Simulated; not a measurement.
Species: Be. Configuration: [He] 2s1 3d1 (not the ground configuration).

Method: scalar-relativistic Kohn-Sham, r2SCAN, spin-polarised, spherical densities, finite nucleus; open shells are filled with parallel spins first; meta-GGA in the generalised Kohn-Sham scheme; Fermi nuclear charge, rms radius 2.519 fm; computed with a radial shooting solver on a logarithmic mesh with Libxc functionals.

Energy parts (eV):
total: -391.473
kinetic: 390.257
electron-nucleus: -880.627
Hartree: 169.588
exchange-correlation: -70.691

Orbitals (lengths in bohr, moments of r in powers of bohr; <r^-3> diverges for s and p1/2; r(max) is where P^2 peaks):
| orbital | occ. | eigenvalue (eV) | r(max) | <r^-3> | <r^4> | <1/r> |
|---|---|---|---|---|---|---|
| 1s up | 1 | -116.9380 | 0.2656 | - | 0.1519 | 3.684 |
| 1s down | 1 | -116.5452 | 0.2663 | - | 0.1506 | 3.672 |
| 2s up | 1 | -11.4799 | 1.885 | - | 66.46 | 0.6140 |
| 3d up | 1 | -0.6837 | 8.697 | 0.003842 | 21730 | 0.1204 |

The highest occupied level is 3d up at -0.684 eV. The density falls to 0.001 e/bohr^3 at r = 3.56 bohr.

The run behind this took 0.18 s of wall time on one thread (processor not recorded).
